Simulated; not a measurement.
Other settings, tried on Hf(C5H4Me)Me3 (C9H16Hf).

```yaml
crystal:
  periodic: [false, false, false]
  atoms:
    - {symbol: Hf, position_ang: [-0.146957, 0.352199, -0.640195]}
    - {symbol: C, position_ang: [0.319513, -0.766132, 1.608049]}
    - {symbol: C, position_ang: [0.900959, -2.146617, 1.648278]}
    - {symbol: C, position_ang: [1.050456, 0.456966, 1.594730]}
    - {symbol: C, position_ang: [0.120535, 1.534202, 1.584226]}
    - {symbol: C, position_ang: [-1.186505, 0.985988, 1.582981]}
    - {symbol: C, position_ang: [-1.064174, -0.432961, 1.593537]}
    - {symbol: H, position_ang: [0.208040, -2.888626, 1.224583]}
    - {symbol: H, position_ang: [1.110511, -2.446270, 2.689640]}
    - {symbol: H, position_ang: [1.851052, -2.204986, 1.094763]}
    - {symbol: H, position_ang: [2.137456, 0.546789, 1.595540]}
    - {symbol: H, position_ang: [0.369339, 2.596138, 1.553021]}
    - {symbol: H, position_ang: [-2.118760, 1.551266, 1.557822]}
    - {symbol: H, position_ang: [-1.887173, -1.149122, 1.589349]}
    - {symbol: C, position_ang: [1.903803, 0.334163, -1.517425]}
    - {symbol: H, position_ang: [2.535699, -0.524320, -1.224054]}
    - {symbol: H, position_ang: [2.486800, 1.250260, -1.306537]}
    - {symbol: H, position_ang: [1.780850, 0.279108, -2.619137]}
    - {symbol: C, position_ang: [-1.166704, 2.102948, -1.569521]}
    - {symbol: H, position_ang: [-1.020575, 2.028037, -2.667127]}
    - {symbol: H, position_ang: [-0.780089, 3.091301, -1.260410]}
    - {symbol: H, position_ang: [-2.259108, 2.114943, -1.394278]}
    - {symbol: C, position_ang: [-1.153966, -1.429612, -1.526575]}
    - {symbol: H, position_ang: [-2.237406, -1.498956, -1.316278]}
    - {symbol: H, position_ang: [-0.706590, -2.401671, -1.247396]}
    - {symbol: H, position_ang: [-1.046989, -1.335035, -2.627585]}
basis:
  gaussian: {orbitals: def2-SVPD}
hamiltonian: {xc: {name: PBE0}, dispersion: d3bj}
output: {forces: true}
```

```sh
$ dft run in.yaml --threads 2 --pin off --events-out ev --progress --plain --max-ram 32768MiB --backend cuda --devices 0, --max-vram 18GiB
```

Output, abridged:

```
Functional definition: PBE0
2891 factors; their error is unknown
mean field evaluation 1: about -10861.4882 eV, gradient 9.4e1 eV
mean field evaluation 2: about -10848.1630 eV, gradient 1.1e2 eV
mean field evaluation 4: about -10883.0380 eV, gradient 6.4e0 eV
mean field evaluation 8: about -10883.1447 eV, gradient 1.7e-1 eV
mean field evaluation 16: about -10883.1408 eV, gradient 8.0e-4 eV
mean field -10883.14079396 eV, -399.9480473201 hartree, gradient 2.3e-5 eV, S^2 0.000000; 0 other end points of the search recorded, 0 dependent functions left out
reference -10883.14085207 eV, -399.9480494557 hartree; 41, 41 occupied and 302, 302 virtual orbitals, 2891 factors
Total energy: -10883.81700970 eV, -399.9728977905 hartree
Atom 0 at    -0.146957     0.352199    -0.640195 Å, force     0.000524    -0.000906     0.108145 eV/Å
Atom 1 at     0.319513    -0.766132     1.608049 Å, force    -0.049331     0.121194    -0.019638 eV/Å
Atom 2 at     0.900959    -2.146617     1.648278 Å, force     0.008781    -0.009386     0.020427 eV/Å
Atom 3 at     1.050456     0.456966     1.594730 Å, force    -0.169145    -0.028908    -0.019577 eV/Å
Atom 4 at     0.120535     1.534202     1.584226 Å, force    -0.025738    -0.133907    -0.025250 eV/Å
Atom 5 at    -1.186505     0.985988     1.582981 Å, force     0.117867    -0.082259    -0.026458 eV/Å
Atom 6 at    -1.064174    -0.432961     1.593537 Å, force     0.132029     0.104835    -0.019449 eV/Å
Atom 7 at     0.208040    -2.888626     1.224583 Å, force     0.055745     0.078063     0.022924 eV/Å
Atom 8 at     1.110511    -2.446270     2.689640 Å, force    -0.019034     0.032815    -0.097455 eV/Å
Atom 9 at     1.851052    -2.204986     1.094763 Å, force    -0.092146     0.017541     0.038235 eV/Å
Atom 10 at     2.137456     0.546789     1.595540 Å, force    -0.102589    -0.017183    -0.014547 eV/Å
Atom 11 at     0.369339     2.596138     1.553021 Å, force    -0.028734    -0.094128     0.001567 eV/Å
Atom 12 at    -2.118760     1.551266     1.557822 Å, force     0.084858    -0.042684    -0.003535 eV/Å
Atom 13 at    -1.887173    -1.149122     1.589349 Å, force     0.085969     0.059093    -0.011677 eV/Å
Atom 14 at     1.903803     0.334163    -1.517425 Å, force     0.134538    -0.010914    -0.031432 eV/Å
Atom 15 at     2.535699    -0.524320    -1.224054 Å, force    -0.073151     0.065212    -0.016512 eV/Å
Atom 16 at     2.486800     1.250260    -1.306537 Å, force    -0.061209    -0.061029    -0.012576 eV/Å
Atom 17 at     1.780850     0.279108    -2.619137 Å, force     0.003043     0.003880     0.077538 eV/Å
Atom 18 at    -1.166704     2.102948    -1.569521 Å, force    -0.054963     0.103613    -0.034014 eV/Å
Atom 19 at    -1.020575     2.028037    -2.667127 Å, force    -0.008797    -0.000592     0.074396 eV/Å
Atom 20 at    -0.780089     3.091301    -1.260410 Å, force    -0.020360    -0.089012    -0.019354 eV/Å
Atom 21 at    -2.259108     2.114943    -1.394278 Å, force     0.083796    -0.013256    -0.011470 eV/Å
Atom 22 at    -1.153966    -1.429612    -1.526575 Å, force    -0.063495    -0.118874    -0.030655 eV/Å
Atom 23 at    -2.237406    -1.498956    -1.316278 Å, force     0.092396     0.023568    -0.014427 eV/Å
Atom 24 at    -0.706590    -2.401671    -1.247396 Å, force    -0.025787     0.098599    -0.017697 eV/Å
Atom 25 at    -1.046989    -1.335035    -2.627585 Å, force    -0.005065    -0.005376     0.082491 eV/Å
Dipole moment:     0.031314    -0.075047     0.287872 e Å
```

Run time 16 s (2 threads of AMD EPYC 7R13 on a shared host and a share (18 GiB) of an NVIDIA H100 80GB HBM3), peak host memory 0.99 GiB.

In the def2 sets Hf takes a core potential; there is no spin–orbit coupling.
